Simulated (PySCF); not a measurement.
**From a computed spectrum to the compound**

A species of 5 atoms with charge 1 has these harmonic modes (PBE0, small Gaussian bases with core potentials, PySCF 2.14.0):

```
cm⁻¹  km/mol  symmetry
  61     6.3        a1
 146     0.0        a2
 150    10.0        b1
 150     1.4        b2
 202     6.4        a1
 485   176.8        b2
 488    38.1        a1
2059  1196.9        b2
2091   323.9        a1
```

(1) Which species is it, and in which structure?

Results:

(1) [Er(NC)2]+ (singlet in the valence; each metal's 4f electrons, 11 of them, lie in its core potential, out of spins and levels):
```xyz
5

Er    0.0000    0.0000   -0.3523
N     1.7240    0.0000    0.8071
C     2.7054    0.0000    1.4935
N    -1.7240    0.0000    0.8071
C    -2.7054    0.0000    1.4935
```
Ideal gas at 298.15 K and 1 bar: S = 363.5 J/(mol K), Cp = 83.9 J/(mol K), H − H(0 K) = 19.8 kJ/mol (rigid rotor, harmonic modes, spin degeneracy alone, that of the 4f electrons in the core included). An lcecp potential fixes the number of 4f electrons, so in runs with it no electron can move into or out of that shell.
 Other answers can fit too; this one was computed.

Run time: the PySCF run behind this (5 atoms in its input) needed 34 s of wall time on 2 threads of Arm Neoverse V1. The host was shared, so the time is rough.
